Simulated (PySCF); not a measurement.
**Electron correlation in O³⁺ (oxygen, charge +3)**

[He] 2s2 2p1, 2P determinant. Computed with PySCF 2.14 in def2-TZVPPD, with no relativity, point nucleus. Frozen: 1s2; 3 electrons correlated.

```csv
level,correlation energy (mhartree)
CCSD,-89.98
(T),-0.92
CCSD(T),-90.90
CCSDT,-91.10
```

Diagnostics: T1 = 0.0054, D1 = 0.0103, largest double amplitude 0.136.

Is a single reference adequate?

Mostly. T1 lies below 0.03, but a double amplitude of this size points to a near-degeneracy that CCSD handles and MP2 describes poorly.
